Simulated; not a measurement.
Results of a calculation; reference values are marked as such.
Ionisation of Ac, [Rn] 6d1 7s2, to Ac+, [Rn] 7s2, under several functionals. Dirac Kohn-Sham, spin-unpolarised, spherical densities, point nucleus; open shells are shared between the two j in proportion to 2j + 1; a radial shooting solver on a logarithmic mesh with Libxc functionals.

functional,E(Ac) (hartree),Exc (hartree),IE (eV),-e(HOMO) (eV),<r> HOMO (bohr),IE error (eV)
AM05,-25773.4947,-437.8639,5.076,2.057,3.645,-0.304
"LDA (Slater exchange, Perdew-Wang correlation)",-25772.9023,-437.2678,5.263,2.223,3.633,-0.117
"LDA (Slater exchange, VWN5 correlation)",-25772.9384,-437.3043,5.263,2.223,3.633,-0.117

NIST Atomic Spectra Database: 5.380 eV (measured). Closest: LDA (Slater exchange, VWN5 correlation). The Delta-SCF values span 0.19 eV, the total energies 0.59 hartree. The highest occupied level is 6d5/2. Spin polarisation and multiplet splitting are left out, so open shells lie too high by an amount that depends on their filling. Sharing an open shell by 2j + 1 raises it above the true ground level by a part of the spin-orbit splitting, which enters the differences from NIST.

Beside tabulated values, note that spin-unpolarised runs miss the spin-polarisation part of the exchange energy of open shells.

Run times: 6 timed runs behind this took 0.15 to 0.18 s of wall time each (median 0.15 s), on one thread (processor not recorded).
